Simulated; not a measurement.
The program was given this input:
Input:
```yaml
crystal:
  periodic: [false, false, false]
  atoms:
    - {symbol: O, position_ang: [1.99255637, -0.05476026, -0.31499589]}
    - {symbol: Ge, position_ang: [0.38660635, -0.49690008, 0.01715338]}
    - {symbol: F, position_ang: [0.32630894, -1.32569157, 1.52939722]}
    - {symbol: F, position_ang: [-0.09653501, -1.74450120, -1.07256145]}
    - {symbol: Br, position_ang: [-0.94428945, 1.27721840, -0.05212392]}
    - {symbol: H, position_ang: [2.67031119, -0.73202427, -0.31612574]}
basis:
  gaussian:
    orbitals: STO-3G
magnetization: {spin_polarized: false}
correlation: {method: sc_nevpt2, electrons: all, active_space: {window: {electrons: 4, orbitals: 4}}}
```

**Question.** Estimate the total energy that SC-NEVPT2/STO-3G, CASSCF(4,4) returns for this input.

**Answer.** -4867.1215 Eh

**Question.** Predict the number of basis functions from SC-NEVPT2/STO-3G, CASSCF(4,4).

**Answer.** 52
